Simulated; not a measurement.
Values are calculated unless marked as measured or tabulated.
Species: the radium ion Ra51+. Configuration: [Kr] 4d1 (the NIST ground configuration).

Level of theory: scalar-relativistic Kohn-Sham, BLYP, spin-polarised, spherical densities, finite nucleus; open shells are filled with parallel spins first (spin-orbit coupling, left out, can overturn this in heavy ions); Fermi nuclear charge, rms radius 5.7211 fm (a radial shooting solver on a logarithmic mesh with Libxc functionals).

Energy parts (hartree):
total: -23054.1898
kinetic: 26911.4457
electron-nucleus: -54070.7197
Hartree: 4434.1285
exchange-correlation: -329.0443

Orbitals (lengths in bohr, moments of r in powers of bohr; r(max) is where P^2 peaks; r(90%) holds 90 % of the orbital's charge):
orbital  occ.  eigenvalue (hartree)      <r>    r(max)      <r^2>  r(90%)
1s up       1             -3925.549  0.01457  0.008785  0.0002963  0.0269
1s down     1             -3925.548  0.01457  0.008785  0.0002963  0.0269
2s up       1             -802.0385  0.06116   0.05165   0.004445  0.0953
2s down     1             -801.9827  0.06116   0.05164   0.004444  0.0953
2p up       3             -691.7458  0.05633   0.04362   0.003886  0.0920
2p down     3             -691.6986  0.05633   0.04362   0.003886  0.0920
3s up       1             -269.4640   0.1559    0.1450    0.02781   0.228
3s down     1             -269.4341   0.1559    0.1450    0.02780   0.228
3p up       3             -238.2400   0.1584    0.1463    0.02908   0.236
3p down     3             -238.2065   0.1584    0.1463    0.02907   0.236
3d up       5             -210.1652   0.1432    0.1190    0.02386   0.221
3d down     5             -210.1167   0.1432    0.1190    0.02386   0.221
4s up       1             -126.3239   0.3128    0.3082     0.1101   0.442
4s down     1             -126.1665   0.3128    0.3082     0.1101   0.442
4p up       3             -114.7742   0.3255    0.3214     0.1200   0.464
4p down     3             -114.6182   0.3256    0.3214     0.1200   0.464
4d up       1             -103.6351   0.3224    0.3149     0.1188   0.468
4d down     0             -103.4793   0.3224    0.3148     0.1189   0.469
5s up       0             -73.06437   0.5355    0.5501     0.3206   0.743
5s down     0             -72.98140   0.5360    0.5504     0.3212   0.744
5p up       0             -67.81364   0.5599    0.5774     0.3518   0.781
5p down     0             -67.73896   0.5606    0.5777     0.3526   0.782

The highest occupied level is 4d up at -2820.1 eV. Spin moment in Bohr magnetons: 1. The electron density at the nucleus is 4.854e+06 e/bohr^3 (large components only). Summed over all electrons, <r^2> = 1.560 bohr^2, which gives a Langevin (diamagnetic) susceptibility term of -1.24 x 10^-6 cm^3/mol. For comparison, the ionisation energy in NIST's Atomic Spectra Database is 2876 eV (theoretical). In exact Kohn-Sham theory the highest level is minus the ionisation energy, but local and semilocal functionals leave it too shallow, through self-interaction and a potential that decays too fast; potentials with the right tail come closer.

The run behind this needed 0.21 s of wall time on one thread (processor not recorded).
